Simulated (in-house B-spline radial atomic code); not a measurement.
# Ionising U VIII (U7+) with different functionals

Computed with an all-electron radial atomic-structure program (B-spline basis): four-component Dirac-Coulomb Hamiltonian, Fermi nucleus of rms radius 5.8571 fm, spin-restricted, spherical fractional occupations for the functionals, and exact exchange of hybrids averaged over the configuration. The ionisation energy is the difference of two self-consistent energies, [Xe] 4f14 5d10 6s2 6p5 → [Xe] 4f14 5d10 6s2 6p4, without Breit or QED terms; ε is the level of the shell that loses the electron (mean over j). The electron is taken from both j subshells in proportion to 2j + 1, so the result is a j average, not the step between ground levels.

| method | rung | ΔSCF (eV) | -ε(6p) (eV) |
| --- | --- | --- | --- |
| B97-1 | global hybrid | 107.28 | 101.90 |
| PBE0 | global hybrid | 107.35 | 102.27 |
| wB97X | range-separated hybrid | 107.04 | 104.61 |
| LC-wPBE | range-separated hybrid | 107.34 | 105.22 |

**Question.** Among the functionals, which spreads more, the ΔSCF values or the orbital energies?

**Answer.** The orbital energies: ΔSCF values span about 0.31 eV and the orbital energies 3.32 eV; here energy differences depend much less on the functional than eigenvalues do.

**Question.** How do they compare with the NIST value?

**Answer.** NIST lists 101 eV ± 2.1 (tabulated theory, ground level to ground level). Errors run from +6.04 to +6.35 eV. The correlated functionals all miss on the same side by more than they spread, so the cause is common to them (Breit-QED terms, spin polarisation, the choice among j levels, multiplet and fine-structure energies, or a listed next ion that isn't the cheapest removal here) and closeness doesn't rank the functionals.

Time and hardware: 4 timed runs behind this took 3 to 12 s of wall time each, on one thread (processor not recorded).
